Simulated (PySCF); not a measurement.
PySCF input for CH7FOSi2, SMILES O[SiH2][SiH2]CF, CAM-B3LYP/def2-TZVP. Geometry: r2SCAN-D4/def2-SVP. This is a generated structure with no PubChem entry under its InChIKey; it may be hypothetical. Other conformers were not sampled.

```python
import numpy as np
from pyscf import gto, scf, dft, lo
from pyscf.data import radii
from pyscf.prop.polarizability import rks as pol

mol = gto.M(
    atom='''
    O    -1.63660689    1.49721239   -0.32506126
    Si   -1.62197242    0.17826282    0.71388347
    Si    0.62601787   -0.48498806    0.67310923
    C     1.20482777   -0.31126149   -1.13492576
    F     2.55489754   -0.62391868   -1.24773847
    H    -2.48615264    1.93198425   -0.46766543
    H    -2.51731405   -0.91933782    0.21657087
    H    -2.10284439    0.53723279    2.08797341
    H     0.78989039   -1.89839446    1.13143050
    H     1.46492529    0.39871218    1.53808015
    H     0.62546968   -0.97614821   -1.80262016
    H     1.03919986    0.72524270   -1.48197606
    ''',
    basis='def2-TZVP',
    charge=0,
    spin=0,
    max_memory=1600,
    verbose=4,
)
mf = dft.RKS(mol, xc='cam-b3lyp').density_fit(auxbasis='def2-universal-jkfit')
mf.grids.level = 3
mf.conv_tol = 1e-10
mf.max_cycle = 100
mf.kernel()
mf.analyze()

# [left out here: the lines that compute and print the populations, bond orders and multipoles]
```

Output:

```
PySCF version 2.14.0

[INPUT] verbose = 4
[INPUT] num. atoms = 12
[INPUT] num. electrons = 58
[INPUT] charge = 0
[INPUT] spin (= nelec alpha-beta = 2S) = 0
[INPUT] symmetry False subgroup None
[INPUT] Mole.unit = angstrom
[INPUT] Symbol           X                Y                Z      unit          X                Y                Z       unit  Magmom
[INPUT]  1 O     -1.636606890000   1.497212390000  -0.325061260000 AA   -3.092738795676   2.829321367405  -0.614276755106 Bohr   0.0
[INPUT]  2 Si    -1.621972420000   0.178262820000   0.713883470000 AA   -3.065083655398   0.336867907993   1.349044243154 Bohr   0.0
[INPUT]  3 Si     0.626017870000  -0.484988060000   0.673109230000 AA    1.183002323384  -0.916494607084   1.271992096617 Bohr   0.0
[INPUT]  4 C      1.204827770000  -0.311261490000  -1.134925760000 AA    2.276794512570  -0.588198969224  -2.144698858114 Bohr   0.0
[INPUT]  5 F      2.554897540000  -0.623918680000  -1.247738470000 AA    4.828056626925  -1.179035429200  -2.357883983384 Bohr   0.0
[INPUT]  6 H     -2.486152640000   1.931984250000  -0.467665430000 AA   -4.698147593464   3.650921109473  -0.883759580627 Bohr   0.0
[INPUT]  7 H     -2.517314050000  -0.919337820000   0.216570870000 AA   -4.757034124020  -1.737296695755   0.409259630859 Bohr   0.0
[INPUT]  8 H     -2.102844390000   0.537232790000   2.087973410000 AA   -3.973799979678   1.015222838236   3.945697900274 Bohr   0.0
[INPUT]  9 H      0.789890390000  -1.898394460000   1.131430500000 AA    1.492676505526  -3.587445605792   2.138093773980 Bohr   0.0
[INPUT] 10 H      1.464925290000   0.398712180000   1.538080150000 AA    2.768307591049   0.753456822728   2.906550241130 Bohr   0.0
[INPUT] 11 H      0.625469680000  -0.976148210000  -1.802620160000 AA    1.181966394419  -1.844652773884  -3.406458409020 Bohr   0.0
[INPUT] 12 H      1.039199860000   0.725242700000  -1.481976060000 AA    1.963803124086   1.370510076840  -2.800528876562 Bohr   0.0

nuclear repulsion = 289.157610142832
number of shells = 87
number of NR pGTOs = 320
number of NR cGTOs = 209
basis = def2-TZVP
ecp = {}


[settings echo left out]
init E= -796.474463192297
  HOMO = -0.302335871267209  LUMO = -0.043213452520042  gap/eV = 7.05108
cycle= 1 E= -796.318583254877  delta_E= 0.156  |g|= 0.86  |ddm|= 2.43
  HOMO = -0.258247871980699  LUMO = 0.0078917942622987  gap/eV = 7.24203
cycle= 2 E= -796.214196310058  delta_E= 0.104  |g|=  1.2  |ddm|= 1.06
  HOMO = -0.346024298977734  LUMO = 0.00645520916383565  gap/eV = 9.59146
cycle= 3 E= -796.448292211889  delta_E= -0.234  |g|= 0.053  |ddm|= 0.654
  HOMO = -0.343375623817291  LUMO = 0.01292332027087  gap/eV = 9.69539
cycle= 4 E= -796.448812351606  delta_E= -0.00052  |g|= 0.024  |ddm|= 0.0499
  HOMO = -0.344490088270182  LUMO = 0.0119933155853519  gap/eV = 9.70041
cycle= 5 E= -796.448887722454  delta_E= -7.54e-05  |g|= 0.0123  |ddm|= 0.0177
  HOMO = -0.344781902336675  LUMO = 0.0120822739240481  gap/eV = 9.71077
cycle= 6 E= -796.44891071335  delta_E= -2.3e-05  |g|= 0.00167  |ddm|= 0.0069
  HOMO = -0.344724123518873  LUMO = 0.0121130089274707  gap/eV = 9.71003
cycle= 7 E= -796.448911382774  delta_E= -6.69e-07  |g|= 0.00039  |ddm|= 0.00168
  HOMO = -0.344763459307116  LUMO = 0.0120878689698557  gap/eV = 9.71042
cycle= 8 E= -796.448911429322  delta_E= -4.65e-08  |g|= 0.000109  |ddm|= 0.000466
  HOMO = -0.344767352711011  LUMO = 0.0120917970028355  gap/eV = 9.71063
cycle= 9 E= -796.448911434144  delta_E= -4.82e-09  |g|= 4.61e-05  |ddm|= 0.00016
  HOMO = -0.344764527576836  LUMO = 0.0120927467401272  gap/eV = 9.71058
cycle= 10 E= -796.448911434927  delta_E= -7.83e-10  |g|= 9.9e-06  |ddm|= 5.67e-05
  HOMO = -0.344765916677346  LUMO = 0.0120920090898054  gap/eV = 9.71060
cycle= 11 E= -796.448911434974  delta_E= -4.71e-11  |g|= 2.14e-06  |ddm|= 1.44e-05
  HOMO = -0.344765424539867  LUMO = 0.0120922220487736  gap/eV = 9.71059
Extra cycle  E= -796.448911434978  delta_E= -4.09e-12  |g|= 1.31e-06  |ddm|= 4.04e-06
converged SCF energy = -796.448911434978
**** SCF Summaries ****
Total Energy =                        -796.448911434977845
Nuclear Repulsion Energy =             289.157610142831516
One-electron Energy =                -1677.564347232090086
Two-electron Energy =                  591.957825654280782
Two-electron Coulomb Energy =          660.887907969981484
DFT Exchange-Correlation Energy =      -68.930082315700659
HOMO-LUMO gap [eV] =                     9.710591175512242
**** MO energy ****
MO #1   energy= -66.2077226549994  occ= 2
MO #2   energy= -66.1797528151562  occ= 2
MO #3   energy= -24.7358078281321  occ= 2
MO #4   energy= -19.2134193370953  occ= 2
MO #5   energy= -10.311629533784   occ= 2
MO #6   energy= -5.36869976404812  occ= 2
MO #7   energy= -5.34565765259021  occ= 2
MO #8   energy= -3.7281052449097   occ= 2
MO #9   energy= -3.72641032228948  occ= 2
MO #10  energy= -3.72633141979588  occ= 2
MO #11  energy= -3.70368755511427  occ= 2
MO #12  energy= -3.7035088534674   occ= 2
MO #13  energy= -3.70339229117552  occ= 2
[...]
pop of  1 Si 3px          0.89409
pop of  1 Si 3py          0.60566
pop of  1 Si 3pz          0.70779
pop of  1 Si 4px          0.00882
pop of  1 Si 4py          0.00891
pop of  1 Si 4pz          0.00918
pop of  1 Si 5px          0.00020
pop of  1 Si 5py          0.00135
pop of  1 Si 5pz          0.00116
pop of  1 Si 6px          0.00004
pop of  1 Si 6py          0.00013
pop of  1 Si 6pz          0.00011
pop of  1 Si 3dxy         0.01069
pop of  1 Si 3dyz         0.00765
pop of  1 Si 3dz^2        0.01669
pop of  1 Si 3dxz         0.00404
pop of  1 Si 3dx2-y2      0.01134
pop of  1 Si 4dxy         0.00219
pop of  1 Si 4dyz         0.00196
pop of  1 Si 4dz^2        0.00187
pop of  1 Si 4dxz         0.00154
pop of  1 Si 4dx2-y2      0.00107
pop of  1 Si 4f-3         0.00065
pop of  1 Si 4f-2         0.00034
pop of  1 Si 4f-1         0.00073
pop of  1 Si 4f+0         0.00078
pop of  1 Si 4f+1         0.00045
pop of  1 Si 4f+2         0.00029
pop of  1 Si 4f+3         0.00089
pop of  2 Si 1s           1.99999
pop of  2 Si 2s           1.99963
pop of  2 Si 3s           1.08656
pop of  2 Si 4s           0.00285
pop of  2 Si 5s           0.00026
pop of  2 Si 2px          1.99983
pop of  2 Si 2py          1.99983
pop of  2 Si 2pz          1.99983
pop of  2 Si 3px          0.87611
pop of  2 Si 3py          0.84623
pop of  2 Si 3pz          0.73129
pop of  2 Si 4px          0.01041
pop of  2 Si 4py          0.00784
pop of  2 Si 4pz          0.00756
pop of  2 Si 5px          0.00032
pop of  2 Si 5py          0.00051
pop of  2 Si 5pz          0.00094
pop of  2 Si 6px          0.00003
pop of  2 Si 6py          0.00007
pop of  2 Si 6pz          0.00009
pop of  2 Si 3dxy         0.00428
pop of  2 Si 3dyz         0.00574
pop of  2 Si 3dz^2        0.00876
pop of  2 Si 3dxz         0.00211
pop of  2 Si 3dx2-y2      0.01060
pop of  2 Si 4dxy         0.00127
pop of  2 Si 4dyz         0.00159
pop of  2 Si 4dz^2        0.00119
pop of  2 Si 4dxz         0.00217
pop of  2 Si 4dx2-y2      0.00150
pop of  2 Si 4f-3         0.00093
pop of  2 Si 4f-2         0.00031
pop of  2 Si 4f-1         0.00014
pop of  2 Si 4f+0         0.00067
pop of  2 Si 4f+1         0.00070
pop of  2 Si 4f+2         0.00024
pop of  2 Si 4f+3         0.00063
pop of  3 C 1s            1.99989
pop of  3 C 2s            1.04667
pop of  3 C 3s            0.00343
pop of  3 C 4s            0.00174
pop of  3 C 5s            0.00018
pop of  3 C 2px           0.70078
pop of  3 C 2py           1.12509
pop of  3 C 2pz           1.21555
pop of  3 C 3px           0.00783
pop of  3 C 3py           0.00395
pop of  3 C 3pz           0.00239
pop of  3 C 4px           0.00073
pop of  3 C 4py           0.00036
pop of  3 C 4pz           0.00061
pop of  3 C 3dxy          0.00393
pop of  3 C 3dyz          0.00063
pop of  3 C 3dz^2         0.00211
pop of  3 C 3dxz          0.00400
pop of  3 C 3dx2-y2       0.00267
pop of  3 C 4dxy          0.00011
pop of  3 C 4dyz          0.00052
pop of  3 C 4dz^2         0.00031
pop of  3 C 4dxz          0.00035
pop of  3 C 4dx2-y2       0.00025
pop of  3 C 4f-3          0.00047
pop of  3 C 4f-2          0.00011
pop of  3 C 4f-1          0.00016
pop of  3 C 4f+0          0.00066
pop of  3 C 4f+1          0.00039
pop of  3 C 4f+2          0.00021
pop of  3 C 4f+3          0.00042
pop of  4 F 1s            1.99996
pop of  4 F 2s            1.84478
pop of  4 F 3s            0.00411
pop of  4 F 4s            0.00051
pop of  4 F 5s            0.00002
pop of  4 F 2px           1.55375
pop of  4 F 2py           1.94595
pop of  4 F 2pz           1.96433
pop of  4 F 3px           0.00112
pop of  4 F 3py           0.00352
pop of  4 F 3pz           0.00402
pop of  4 F 4px           0.00015
pop of  4 F 4py           0.00008
pop of  4 F 4pz           0.00011
pop of  4 F 3dxy          0.00131
pop of  4 F 3dyz          0.00007
pop of  4 F 3dz^2         0.00084
pop of  4 F 3dxz          0.00103
pop of  4 F 3dx2-y2       0.00235
pop of  4 F 4dxy          0.00012
pop of  4 F 4dyz          0.00001
pop of  4 F 4dz^2         0.00008
pop of  4 F 4dxz          0.00008
pop of  4 F 4dx2-y2       0.00023
pop of  4 F 4f-3          0.00007
pop of  4 F 4f-2          0.00001
pop of  4 F 4f-1          0.00001
pop of  4 F 4f+0          0.00002
pop of  4 F 4f+1          0.00006
pop of  4 F 4f+2          0.00003
pop of  4 F 4f+3          0.00008
pop of  5 H 1s            0.63475
pop of  5 H 2s            0.00653
pop of  5 H 3s            0.00576
pop of  5 H 2px           0.00099
pop of  5 H 2py           0.00119
pop of  5 H 2pz           0.00141
pop of  6 H 1s            1.11271
pop of  6 H 2s            0.00279
pop of  6 H 3s            0.00119
pop of  6 H 2px           0.00168
pop of  6 H 2py           0.00216
pop of  6 H 2pz           0.00070
pop of  7 H 1s            1.10667
pop of  7 H 2s            0.00283
pop of  7 H 3s            0.00112
pop of  7 H 2px           0.00052
pop of  7 H 2py           0.00051
pop of  7 H 2pz           0.00348
pop of  8 H 1s            1.08065
pop of  8 H 2s            0.00258
pop of  8 H 3s            0.00047
pop of  8 H 2px           0.00010
pop of  8 H 2py           0.00332
pop of  8 H 2pz           0.00034
pop of  9 H 1s            1.07735
pop of  9 H 2s            0.00276
pop of  9 H 3s            0.00041
pop of  9 H 2px           0.00128
pop of  9 H 2py           0.00128
pop of  9 H 2pz           0.00115
pop of  10 H 1s           0.87645
pop of  10 H 2s           0.00432
pop of  10 H 3s           0.00253
pop of  10 H 2px          0.00028
pop of  10 H 2py          0.00047
pop of  10 H 2pz          0.00051
pop of  11 H 1s           0.86688
pop of  11 H 2s           0.00476
pop of  11 H 3s           0.00268
pop of  11 H 2px          0.00018
pop of  11 H 2py          0.00086
pop of  11 H 2pz          0.00022
 [note: PySCF takes these on meta-Lowdin orbitals]
 ** Mulliken atomic charges  **
charge of    0O =     -0.76153
charge of    1Si =      0.64860
charge of    2Si =      0.38697
charge of    3C =     -0.12648
charge of    4F =     -0.32878
charge of    5H =      0.34938
charge of    6H =     -0.12122
charge of    7H =     -0.11513
charge of    8H =     -0.08745
charge of    9H =     -0.08423
charge of   10H =      0.11544
charge of   11H =      0.12443
Dipole moment(X, Y, Z, Debye): -3.01453,  0.63758,  0.21527
Mulliken charges [-0.5385  0.3256  0.1608 -0.0725 -0.2515  0.3184 -0.0589 -0.0553 -0.0349
 -0.0304  0.1104  0.1268] spin [0. 0. 0. 0. 0. 0. 0. 0. 0. 0. 0. 0.]
lowdin charges [-0.1595  0.0731  0.2112 -0.462   0.0599  0.1768 -0.0478 -0.0463 -0.0281
 -0.026   0.1222  0.1265] spin [0. 0. 0. 0. 0. 0. 0. 0. 0. 0. 0. 0.]
meta_lowdin charges [-0.7615  0.6486  0.387  -0.1265 -0.3288  0.3494 -0.1212 -0.1151 -0.0875
 -0.0842  0.1154  0.1244] spin [0. 0. 0. 0. 0. 0. 0. 0. 0. 0. 0. 0.]
IAO charges [-0.8072  0.7476  0.4916 -0.2194 -0.3379  0.3655 -0.1565 -0.1496 -0.1166
 -0.1123  0.1427  0.1521] spin [0. 0. 0. 0. 0. 0. 0. 0. 0. 0. 0. 0.]
bond order O1-Si2: Mayer 1.132, Wiberg (Lowdin) 1.658
bond order Si2-Si3: Mayer 0.936, Wiberg (Lowdin) 1.074
bond order Si3-C4: Mayer 0.969, Wiberg (Lowdin) 1.158
bond order Si3-F5: Mayer 0.023, Wiberg (Lowdin) 0.117
bond order C4-F5: Mayer 0.941, Wiberg (Lowdin) 1.642
bond order O1-H6: Mayer 0.883, Wiberg (Lowdin) 1.024
bond order Si2-H6: Mayer 0.027, Wiberg (Lowdin) 0.106
bond order Si2-H7: Mayer 0.929, Wiberg (Lowdin) 0.942
bond order Si2-H8: Mayer 0.932, Wiberg (Lowdin) 0.945
bond order Si3-H9: Mayer 0.954, Wiberg (Lowdin) 0.929
bond order Si3-H10: Mayer 0.956, Wiberg (Lowdin) 0.926
bond order C4-H11: Mayer 0.946, Wiberg (Lowdin) 0.898
bond order C4-H12: Mayer 0.944, Wiberg (Lowdin) 0.895
dipole / D [-3.0145  0.6376  0.2153] traceless quadrupole (Buckingham) / D A [[-1.4989 -2.6698  4.1884]
 [-2.6698  1.5877 -1.0483]
 [ 4.1884 -1.0483 -0.0888]]
ESP charges [-0.6946  0.35    0.2985 -0.016  -0.2409  0.464  -0.0978 -0.0856 -0.0946
 -0.0739  0.0821  0.1088]
Isotropic polarizability 70.9237115312
Polarizability anisotropy 14.4640716304
```

Self-consistency was reached.
